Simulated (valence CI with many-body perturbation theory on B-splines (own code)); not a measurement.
# Which ion has this spectrum?

A relativistic CI+MBPT calculation for an atom or ion with 34 electrons gives these levels (eV):

| J | Parity | E | g |
| --- | --- | --- | --- |
| 2 | even | 0.00 | 1.33 |
| 0 | even | 11.44 |  |
| 2 | odd | 204.53 | 1.05 |
| 0 | odd | 208.38 |  |
| 1 | odd | 209.25 | 1.11 |
| 3 | odd | 209.77 | 1.09 |
| 1 | even | 237.67 | 1.49 |
| 2 | even | 243.23 | 1.15 |
| 4 | odd | 256.48 | 1.25 |
| 2 | odd | 261.34 | 1.24 |
| 3 | odd | 274.69 | 1.21 |
| 1 | odd | 279.77 | 1.06 |
| 2 | odd | 379.77 | 1.48 |
| 1 | odd | 395.80 | 1.18 |

The energies are calculated, and their last digits are not significant.

**Question.** Which is it?
A. Pa57+
B. Ra54+
C. Fr53+
D. Rn52+

**Answer.** B. Ra54+, ground level (4s^2 4p1/2^2 4p3/2^2) J=2.

Run time: the calculation behind this took 15 min of wall time on one thread of Intel Xeon at 2.3 GHz. The host was shared, so the time is rough.
